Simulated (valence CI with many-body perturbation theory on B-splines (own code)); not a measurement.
# Forbidden lines of Rg XXXIX

Computed by valence CI with perturbative core correlation (CI+MBPT): five valence electrons over a frozen Dirac-Fock core [Xe] 4f14, radial functions for each j: 7 s, 7 p, 8 d, 6 f, 4 g, 1 h, with the one-electron correlation potential Σ1 (screened to all orders), the two-electron term Σ2, the three-electron term Σ3, Breit, model QED; selected single and double excitations, second order for the rest (own B-spline code, finite nucleus).

The last digits are not significant, and no measured levels were compared; by estimate large intervals hold to a few tenths of a per cent, small ones and those within an open d or f shell to about a per cent. The list stops below the first excitations out of the core. Only levels of the ground parity were solved; by the run's estimate the other parity begins above the list, which can be wrong where configurations are misplaced. The start configuration was taken from a lighter ion of the sequence.

Lines 51 to 100 of 120 in falling wavelength, among levels below 1033700 cm⁻¹, chosen from the decays that carry over 1 % of a level's rate. Wavelengths and rates use the calculated energies. Electric multipoles are in the length gauge, E1 and E2 with the static RPA response of the core. Weak lines are less certain than strong ones. Lines between different terms over intervals too small for the method are left out, as are lines whose strength nearly cancels. The highest levels of a list are the least certain.

Levels are named by their leading jj configuration (3d3/2^4 stands for four electrons in 3d with j = 3/2), which in mixed levels can hold well under half, so a name can repeat and another be missing. Letters in brackets count levels of one name in rising energy.

```tsv
λ vac (nm)	Upper	Lower	Type	A (s⁻¹)	Branch %
33.50	(5d3/2^3 5d5/2^2) J=3/2 [a]	(5d3/2^4 5d5/2) J=5/2	M1	5.23e+05	100.0
33.43	(5d3/2^2 5d5/2^3) J=13/2	(5d3/2^3 5d5/2^2) J=11/2	M1	8.23e+04	98.8
33.04	(5d3/2 5d5/2^4) J=9/2	(5d3/2^2 5d5/2^3) J=9/2 [b]	M1	3.24e+05	42.3
32.98	(5d3/2 5d5/2^4) J=3/2 [a]	(5d3/2^2 5d5/2^3) J=5/2 [b]	M1	1.44e+05	10.9
32.94	(5d3/2^2 5d5/2^3) J=7/2 [b]	(5d3/2^3 5d5/2^2) J=5/2 [b]	M1	1.04e+04	5.1
32.85	(5d3/2^2 5d5/2^3) J=3/2 [a]	(5d3/2^3 5d5/2^2) J=3/2 [a]	M1	4.82e+05	48.2
32.79	(5d3/2 5d5/2^4) J=3/2 [a]	(5d3/2^2 5d5/2^3) J=3/2 [a]	M1	5.32e+05	40.2
32.71	(5d3/2 5d5/2^4) J=5/2 [b]	(5d3/2^2 5d5/2^3) J=3/2 [b]	M1	1.74e+05	21.0
32.68	(5d3/2 5d5/2^4) J=5/2 [b]	(5d3/2^2 5d5/2^3) J=5/2 [c]	M1	3.51e+04	4.2
32.66	(5d3/2^2 5d5/2^3) J=5/2 [b]	(5d3/2^3 5d5/2^2) J=3/2 [a]	M1	8.13e+04	14.1
32.65	(5d3/2^2 5d5/2^3) J=5/2 [c]	(5d3/2^3 5d5/2^2) J=5/2 [b]	M1	2.01e+04	2.9
32.62	(5d3/2^2 5d5/2^3) J=3/2 [b]	(5d3/2^3 5d5/2^2) J=5/2 [b]	M1	1.55e+05	57.4
32.47	(5d3/2^2 5d5/2^3) J=9/2 [b]	(5d3/2^3 5d5/2^2) J=9/2	M1	3.60e+05	56.7
32.39	(5d3/2 5d5/2^4) J=5/2 [b]	(5d3/2^2 5d5/2^3) J=7/2 [b]	M1	1.36e+04	1.6
32.33	(5d3/2 5d5/2^4) J=11/2	(5d3/2^2 5d5/2^3) J=13/2	M1	1.13e+05	13.8
32.24	(5d3/2^2 5d5/2^3) J=5/2 [b]	(5d3/2^3 5d5/2^2) J=7/2 [a]	M1	1.90e+05	33.1
32.11	(5d3/2 5d5/2^4) J=3/2 [a]	(5d3/2^2 5d5/2^3) J=1/2 [a]	M1	3.70e+05	28.0
32.08	(5d3/2^2 5d5/2^3) J=1/2 [b]	(5d3/2^3 5d5/2^2) J=1/2	M1	2.43e+05	50.3
32.00	(5d3/2^2 5d5/2^3) J=7/2 [b]	(5d3/2^3 5d5/2^2) J=9/2	M1	1.12e+05	54.8
31.91	(5d3/2^3 5d5/2^2) J=9/2	(5d3/2^4 5d5/2) J=5/2	E2	8.21e+02	92.5
31.87	(5d3/2 5d5/2^4) J=7/2 [b]	(5d3/2^2 5d5/2^3) J=5/2 [c]	M1	1.71e+05	22.2
31.78	(5d3/2 5d5/2^4) J=7/2 [a]	(5d3/2^2 5d5/2^3) J=9/2 [a]	M1	3.39e+05	31.6
31.76	(5d3/2^2 5d5/2^3) J=7/2 [a]	(5d3/2^3 5d5/2^2) J=5/2 [a]	M1	1.53e+05	24.6
31.72	(5d3/2^2 5d5/2^3) J=7/2 [c]	(5d3/2^3 5d5/2^2) J=7/2 [b]	M1	1.37e+05	40.7
31.30	(5d3/2^2 5d5/2^3) J=9/2 [b]	(5d3/2^3 5d5/2^2) J=11/2	M1	1.16e+05	18.3
31.10	(5d3/2 5d5/2^4) J=5/2 [a]	(5d3/2^2 5d5/2^3) J=5/2 [a]	M1	1.15e+06	74.7
31.02	(5d3/2^3 5d5/2^2) J=5/2 [b]	(5d3/2^4 5d5/2) J=5/2	M1	6.49e+03	59.2
31.02	(5d3/2^3 5d5/2^2) J=5/2 [b]	(5d3/2^4 5d5/2) J=5/2	E2	3.34e+03	30.4
31.01	(5d3/2 5d5/2^4) J=11/2	(5d3/2^2 5d5/2^3) J=9/2 [a]	M1	1.47e+05	17.9
30.99	(5d3/2 5d5/2^4) J=7/2 [a]	(5d3/2^2 5d5/2^3) J=7/2 [a]	M1	2.91e+05	27.2
30.97	(5d3/2^2 5d5/2^3) J=3/2 [c]	(5d3/2^3 5d5/2^2) J=3/2 [b]	M1	8.92e+04	45.7
30.72	(5d3/2 5d5/2^4) J=11/2	(5d3/2^2 5d5/2^3) J=11/2	M1	4.66e+05	56.7
30.71	(5d3/2^2 5d5/2^3) J=7/2 [c]	(5d3/2^3 5d5/2^2) J=5/2 [b]	M1	5.97e+04	17.7
30.59	(5d3/2^2 5d5/2^3) J=9/2 [b]	(5d3/2^3 5d5/2^2) J=7/2 [a]	M1	9.79e+04	15.4
30.30	(5d3/2 5d5/2^4) J=5/2 [b]	(5d3/2^2 5d5/2^3) J=5/2 [b]	M1	2.39e+05	28.8
30.29	(5d3/2^2 5d5/2^3) J=5/2 [c]	(5d3/2^3 5d5/2^2) J=3/2 [a]	M1	9.98e+04	14.4
30.26	(5d3/2^2 5d5/2^3) J=3/2 [b]	(5d3/2^3 5d5/2^2) J=3/2 [a]	M1	6.36e+04	23.5
30.17	(5d3/2^2 5d5/2^3) J=7/2 [b]	(5d3/2^3 5d5/2^2) J=7/2 [a]	M1	7.19e+03	3.5
30.14	(5d3/2 5d5/2^4) J=5/2 [b]	(5d3/2^2 5d5/2^3) J=3/2 [a]	M1	8.35e+04	10.1
30.06	(5d3/2^3 5d5/2^2) J=7/2 [b]	(5d3/2^4 5d5/2) J=5/2	M1	8.82e+03	98.2
30.05	(5d3/2^3 5d5/2^2) J=1/2	(5d3/2^4 5d5/2) J=5/2	E2	2.29e+03	76.7
29.92	(5d3/2^2 5d5/2^3) J=5/2 [c]	(5d3/2^3 5d5/2^2) J=7/2 [a]	M1	2.17e+05	31.3
29.89	(5d3/2^2 5d5/2^3) J=7/2 [c]	(5d3/2^3 5d5/2^2) J=9/2	M1	1.30e+05	38.6
29.76	(5d3/2^2 5d5/2^3) J=5/2 [d]	(5d3/2^3 5d5/2^2) J=3/2 [b]	M1	1.41e+05	46.4
29.75	(5d3/2 5d5/2^4) J=9/2	(5d3/2^2 5d5/2^3) J=9/2 [a]	M1	9.82e+03	1.3
29.73	(5d3/2^2 5d5/2^3) J=9/2 [c]	(5d3/2^3 5d5/2^2) J=7/2 [b]	M1	1.40e+05	76.8
29.60	(5d3/2^2 5d5/2^3) J=3/2 [a]	(5d3/2^3 5d5/2^2) J=5/2 [a]	M1	2.61e+05	26.1
29.48	(5d3/2 5d5/2^4) J=9/2	(5d3/2^2 5d5/2^3) J=11/2	M1	9.86e+04	12.9
29.45	(5d3/2^2 5d5/2^3) J=5/2 [b]	(5d3/2^3 5d5/2^2) J=5/2 [a]	M1	6.67e+03	1.2
29.07	(5d3/2 5d5/2^4) J=9/2	(5d3/2^2 5d5/2^3) J=7/2 [a]	M1	1.46e+05	19.0
```

Run time: the calculation behind this took 4.5 min of wall time on one thread of Arm Neoverse V2. The host was shared, so the time is rough.
